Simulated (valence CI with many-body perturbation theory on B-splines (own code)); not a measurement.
# Valence orbitals of Hs101+

Calculated by relativistic CI+MBPT: five valence electrons over a frozen Dirac-Fock core [He], radial functions for each j: 11 s, 11 p, 10 d, 8 f, 5 g, 2 h, with the one-electron correlation potential Σ1, the two-electron term Σ2, the three-electron term Σ3, Breit, model QED; selected CI, second order for the rest, scaled by the run's own slope (own B-spline code, finite nucleus).

The last digits are not significant, and no measured levels were compared; by estimate large intervals hold to a few tenths of a per cent, small ones and those within an open d or f shell to about a per cent. Among the levels kept, up to 5000 cm⁻¹ of a level comes from second order outside the variational space, and about a tenth of that is noise between levels of different J, which matters for small intervals.

These are the spectroscopic orbitals of the CI (the correlating ones are not listed), shaped by the core and the other valence electrons. h is the expectation value of the core's Dirac-Fock operator, without the valence repulsion; Σ1 is computed up to l = 3 at one energy for each symmetry, that of its lowest orbital but kept below the first core excitation, so for empty shells it is not the orbital's own correlation shift; Breit and QED include the response of the core, and the two lowest orbitals of each symmetry also the frequency dependence of Breit exchange, which makes a step in that column.

```
Orbital  h (hartree)  Σ1 (cm⁻¹)  Breit (cm⁻¹)  QED (cm⁻¹)  ⟨r⟩ (bohr)
  2s1/2      -1830.2      -2420        509993      740464     0.04226
  3s1/2      -767.33       -665        134187      205815      0.1039
  4s1/2      -413.88       -264         50802       81737      0.1953
  5s1/2      -257.37       -130         24717       40144      0.3160
  6s1/2       -175.1      -72.8         13810       22540      0.4662
  7s1/2      -126.69      -44.8          8478       13878      0.6456
  2p1/2      -1818.3      -9524       1066383      164999     0.03303
  3p1/2      -764.26      -2339        261087       34471     0.09522
  4p1/2      -412.68       -904         94479       13039      0.1870
  5p1/2      -256.79       -439         45543        6295      0.3081
  6p1/2      -174.77       -245         25332        3507      0.4587
  7p1/2      -126.49       -151         15514        2150      0.6386
  2p3/2      -1463.5      -2380        196322      137242     0.04498
  3p3/2      -658.53       -620         59765       36615      0.1129
  4p3/2      -368.99       -249         38314       14795      0.2107
  5p3/2      -234.85       -124         19374        7395      0.3381
  6p3/2      -162.27      -70.4         11102        4212      0.4949
  7p3/2      -118.72      -43.9          6942        2624      0.6809
  3d3/2      -657.44       -247          7134        2743     0.09434
  4d3/2      -368.53       -113          4017        2017      0.1926
  5d3/2      -234.61      -59.8          1796        1201      0.3203
  6d3/2      -162.14      -35.0          1088         742      0.4775
  7d3/2      -118.63      -22.2           702         483      0.6639
  3d5/2      -634.34       -163          1973       10726     0.09948
  4d5/2      -358.65      -73.4          1131        5226      0.1989
  5d5/2      -229.55      -38.6           554        2818      0.3280
  6d5/2      -159.21      -22.6           338        1670      0.4867
  7d5/2      -116.79      -14.3           220        1066      0.6745
  4f5/2      -358.53      -15.6          37.1       -1032      0.1703
  5f5/2      -229.49       -9.2          31.2        -472      0.2995
  6f5/2      -159.18       -5.7          16.4        -254      0.4583
  7f5/2      -116.77       -3.7          11.6        -153      0.6464
  4f7/2      -353.97      -13.3          11.4        1078      0.1736
  5f7/2      -227.14       -7.7           9.6         606      0.3034
  6f7/2      -157.81       -4.7           4.9         368      0.4628
  7f7/2      -115.91       -3.1           3.5         239      0.6515
  5g7/2      -227.12                      0.1        -359      0.2643
  6g7/2       -157.8                      0.2        -207      0.4238
  7g7/2      -115.91                      0.1        -130      0.6126
  5g9/2      -225.75                      0.0         286      0.2669
  6g9/2      -157.01                      0.0         169      0.4266
  7g9/2       -115.4                      0.0         107      0.6158
  6h9/2      -157.01                                           0.3776
 6h11/2      -156.48                                           0.3796
```

Among the shells of the start configuration 2s2 2p3, Σ1 is largest in size for 2p1/2, where it is 0.0024 % of h.

Lowest root of each symmetry, sizes in configuration state functions:

```csv
J,Parity,Roots,Reference,Variational,Second order,Change by selected CI (cm⁻¹),Change by second order (cm⁻¹)
1/2,even,16,102,31995,260301,-78083,-870
3/2,even,19,157,32000,604989,-76164,-2562
5/2,even,16,157,31999,816662,-67091,-2506
7/2,even,8,110,31991,714639,-51307,-2685
9/2,even,5,67,32000,494902,-49175,-1167
1/2,odd,15,101,31997,300064,-64361,-924
3/2,odd,20,159,31999,614673,-83777,-1219
5/2,odd,14,151,31985,799070,-58174,-2912
7/2,odd,9,113,32000,825905,-73694,-1652
9/2,odd,3,65,31999,425860,-49099,-524
11/2,odd,2,33,32000,198428,-74577,-28
```

The run behind this took 81 s of wall time on one thread of Arm Neoverse V1. The host was shared with other jobs, which can slow a run.
